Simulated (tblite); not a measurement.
C₅H₁₁BrOSi.
Atom-mapped SMILES: `[OH:1][SiH2:2][C@@H:3]([Br:4])[CH:5]1[CH2:6][CH2:7][CH2:8]1` (hydrogens: H9 on O1; H10, H11 on Si2; H12 on C3; H13 on C5; H14, H15 on C6; H16, H17 on C7; H18, H19 on C8)

Computed with GFN2-xTB (tblite), gas phase: L-BFGS steps from a force-field or distance-geometry start until the largest atomic force falls under 0.01 eV/Å.

Step 52: E = -713.9365 eV
```
atom  x, y, z in Å  |  force x, y, z in eV/Å
O1     -2.1917    1.4865    0.6611    0.014  -0.065   0.017
Si2    -2.4491   -0.0056    0.0741   -0.011  -0.011  -0.013
C3     -0.8151   -0.9127    0.4500   -0.061  -0.033   0.015
Br4    -1.0852   -2.7946   -0.0966   -0.035   0.062   0.034
C5      0.3805   -0.3655   -0.2839   -0.024  -0.030   0.004
C6      0.8240    1.0432    0.1529    0.023  -0.036  -0.004
C7      2.2656    0.5299    0.2765    0.049   0.036  -0.015
C8      1.7671   -0.9118    0.1062    0.026   0.034  -0.001
H9     -2.8315    2.1819    0.5528   -0.050   0.047   0.010
H10    -3.5571   -0.6713    0.7552    0.029  -0.005   0.001
H11    -2.6613    0.0355   -1.3720    0.011  -0.042   0.007
H12    -0.6075   -0.9700    1.5194   -0.027  -0.004  -0.002
H13     0.2049   -0.4364   -1.3595    0.037   0.052  -0.024
H14     0.6500    1.8372   -0.5703    0.023  -0.014   0.010
H15     0.3885    1.3386    1.1062    0.020  -0.017  -0.036
H16     2.7669    0.7490    1.2151    0.025   0.018   0.044
H17     2.9014    0.8493   -0.5450    0.030   0.045  -0.022
H18     1.7669   -1.4757    1.0390   -0.061  -0.001  -0.042
H19     2.2729   -1.4980   -0.6580   -0.017  -0.035   0.016
```

Step 53: E = -713.9383 eV
```
atom  x, y, z in Å  |  force x, y, z in eV/Å
O1     -2.1937    1.4887    0.6574   -0.010  -0.034   0.008
Si2    -2.4467   -0.0043    0.0713   -0.021  -0.027   0.003
C3     -0.8154   -0.9148    0.4502   -0.031   0.043  -0.004
Br4    -1.0889   -2.7954   -0.0950   -0.023   0.072   0.039
C5      0.3797   -0.3643   -0.2859    0.006  -0.040   0.008
C6      0.8273    1.0437    0.1527    0.003  -0.045  -0.020
C7      2.2684    0.5287    0.2751    0.034   0.044   0.007
C8      1.7660   -0.9121    0.1043    0.040   0.030   0.003
H9     -2.8442    2.1772    0.5608   -0.017   0.019   0.012
H10    -3.5504   -0.6704    0.7573    0.007  -0.011   0.005
H11    -2.6621    0.0301   -1.3739    0.013  -0.034  -0.001
H12    -0.6095   -0.9664    1.5213   -0.019  -0.021  -0.042
H13     0.2053   -0.4325   -1.3623    0.023   0.043  -0.005
H14     0.6573    1.8408   -0.5683    0.007  -0.025   0.003
H15     0.3906    1.3378    1.1052    0.024  -0.010  -0.018
H16     2.7682    0.7498    1.2148    0.023  -0.005   0.032
H17     2.9058    0.8516   -0.5447    0.009   0.017  -0.014
H18     1.7586   -1.4752    1.0371   -0.042   0.002  -0.018
H19     2.2740   -1.5036   -0.6545   -0.029  -0.018   0.000
```

Step 54: E = -713.9392 eV
```
atom  x, y, z in Å  |  force x, y, z in eV/Å
O1     -2.1960    1.4898    0.6532   -0.035   0.002   0.005
Si2    -2.4470   -0.0042    0.0692   -0.025  -0.024   0.006
C3     -0.8168   -0.9149    0.4498    0.001   0.071  -0.022
Br4    -1.0910   -2.7931   -0.0980   -0.022   0.058   0.037
C5      0.3800   -0.3639   -0.2853    0.029  -0.024  -0.003
C6      0.8304    1.0434    0.1528   -0.007  -0.030  -0.006
C7      2.2719    0.5288    0.2737    0.013   0.028   0.000
C8      1.7664   -0.9116    0.1050    0.033   0.016   0.016
H9     -2.8536    2.1742    0.5673    0.016  -0.012   0.012
H10    -3.5481   -0.6690    0.7592   -0.007  -0.020   0.009
H11    -2.6656    0.0249   -1.3753    0.015  -0.031  -0.004
H12    -0.6129   -0.9665    1.5213   -0.013  -0.022  -0.046
H13     0.2080   -0.4293   -1.3627    0.012   0.032   0.009
H14     0.6609    1.8418   -0.5660    0.000  -0.021  -0.012
H15     0.3944    1.3376    1.1057    0.026  -0.010  -0.009
H16     2.7724    0.7515    1.2129    0.023  -0.014   0.027
H17     2.9086    0.8515   -0.5473   -0.005   0.004  -0.001
H18     1.7549   -1.4738    1.0381   -0.028   0.009  -0.003
H19     2.2734   -1.5079   -0.6505   -0.025  -0.012  -0.015
```

Step 55: E = -713.9401 eV
```
atom  x, y, z in Å  |  force x, y, z in eV/Å
O1     -2.1999    1.4908    0.6478   -0.042   0.020   0.004
Si2    -2.4490   -0.0044    0.0667   -0.027  -0.012   0.004
C3     -0.8188   -0.9134    0.4479    0.031   0.072  -0.038
Br4    -1.0933   -2.7882   -0.1061   -0.027   0.033   0.031
C5      0.3814   -0.3634   -0.2835    0.043   0.009  -0.010
C6      0.8343    1.0427    0.1542   -0.004   0.002  -0.003
C7      2.2767    0.5296    0.2710   -0.006  -0.001   0.011
C8      1.7677   -0.9107    0.1083    0.018  -0.008   0.008
H9     -2.8638    2.1712    0.5749    0.031  -0.028   0.008
H10    -3.5469   -0.6674    0.7621   -0.018  -0.030   0.014
H11    -2.6721    0.0174   -1.3773    0.018  -0.025  -0.003
H12    -0.6186   -0.9696    1.5196   -0.005  -0.013  -0.040
H13     0.2137   -0.4251   -1.3618    0.000   0.017   0.013
H14     0.6634    1.8425   -0.5624   -0.008  -0.014  -0.023
H15     0.4019    1.3365    1.1081    0.016  -0.007   0.011
H16     2.7802    0.7547    1.2086    0.018  -0.020   0.003
H17     2.9102    0.8494   -0.5541   -0.012   0.000   0.011
H18     1.7518   -1.4695    1.0428   -0.012   0.009   0.020
H19     2.2714   -1.5138   -0.6439   -0.014  -0.005  -0.020
```

Problem. Estimate the geometry and energy of step 56. (The exact step hangs on the optimiser's Hessian estimate; all steps are aligned on step 55, rigid shifts and turns removed.)

Solution. E = -713.9407 eV, largest force 0.072 eV/Å
```
atom  x, y, z in Å  |  force x, y, z in eV/Å
O1     -2.2033    1.4913    0.6440   -0.029   0.011   0.004
Si2    -2.4514   -0.0049    0.0649   -0.023   0.000   0.003
C3     -0.8199   -0.9111    0.4453    0.036   0.050  -0.038
Br4    -1.0951   -2.7834   -0.1144   -0.032   0.013   0.023
C5      0.3835   -0.3628   -0.2817    0.036   0.032  -0.016
C6      0.8371    1.0425    0.1557    0.006   0.025   0.009
C7      2.2801    0.5304    0.2687   -0.011  -0.022   0.008
C8      1.7690   -0.9101    0.1120   -0.001  -0.022   0.004
H9     -2.8699    2.1695    0.5794    0.021  -0.019   0.003
H10    -3.5469   -0.6669    0.7649   -0.020  -0.034   0.013
H11    -2.6775    0.0117   -1.3787    0.018  -0.021   0.000
H12    -0.6232   -0.9737    1.5170    0.003   0.003  -0.029
H13     0.2185   -0.4219   -1.3605   -0.002   0.008   0.008
H14     0.6637    1.8431   -0.5590   -0.010  -0.006  -0.029
H15     0.4086    1.3351    1.1115    0.008  -0.006   0.017
H16     2.7877    0.7576    1.2038    0.015  -0.019  -0.006
H17     2.9100    0.8465   -0.5609   -0.013   0.001   0.019
H18     1.7499   -1.4648    1.0487   -0.001   0.010   0.027
H19     2.2694   -1.5188   -0.6377   -0.001  -0.003  -0.020
```

The energy changes by -0.0006 eV. The first-order estimate −F·Δx gives -0.0008 eV and the mean of the old and new forces, exact on a quadratic surface, -0.0006 eV. The step makes an angle of 79° with the force vector and moves no atom by more than 0.010 Å.

What follows is the cost of the whole relaxation. Time: 0.84 s. Hardware: an Arm Neoverse V1 with one thread, shared host.
